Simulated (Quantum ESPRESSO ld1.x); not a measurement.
The numbers below are computed, except where a source is named.
Fm22+, configuration [Xe] 4f14 5d10. Level of theory: Dirac Kohn-Sham, PBEsol, spin-unpolarised, spherical densities, point nucleus (ld1.x of Quantum ESPRESSO 7.5). Some entries of the table are withheld. Estimate them.

orbital  occ.  eigenvalue (hartree)  r(max) (bohr)
1s1/2       2              -5256.64         0.0069
2s1/2       2              -1029.53          0.042
2p1/2       2              -995.368          0.030
2p3/2       4              -780.271          0.040
3s1/2       2              -280.651          0.120
3p1/2       2                   (1)          0.111
3p3/2       4                   (2)          0.130
3d3/2       4                   (3)          0.100
3d5/2       6                   (4)          0.105
4s1/2       2              -88.4334          0.268
4p1/2       2              -81.3557          0.262
4p3/2       4              -67.5121          0.300
4d3/2       4              -56.5967          0.286
4d5/2       6              -54.1352          0.295
4f5/2       6                   (5)          0.247
4f7/2       8                   (6)          0.251
5s1/2       2              -33.9882          0.537
5p1/2       2              -31.0148          0.550
5p3/2       4              -27.1427          0.616
5d3/2       4                   (7)          0.646
5d5/2       6                   (8)          0.661
6s1/2       0              -17.2691           1.00
6p1/2       0              -15.9995           1.04
6p3/2       0              -14.6111           1.15

Answer. 
(1) 3p1/2 eigenvalue (hartree): -265.247
(2) 3p3/2 eigenvalue (hartree): -214.575
(3) 3d3/2 eigenvalue (hartree): -191.252
(4) 3d5/2 eigenvalue (hartree): -181.536
(5) 4f5/2 eigenvalue (hartree): -39.7907
(6) 4f7/2 eigenvalue (hartree): -39.1011
(7) 5d3/2 eigenvalue (hartree): -22.7128
(8) 5d5/2 eigenvalue (hartree): -22.0752

Timing: the calculation behind this needed 0.85 s (wall time) on one thread (processor not recorded).
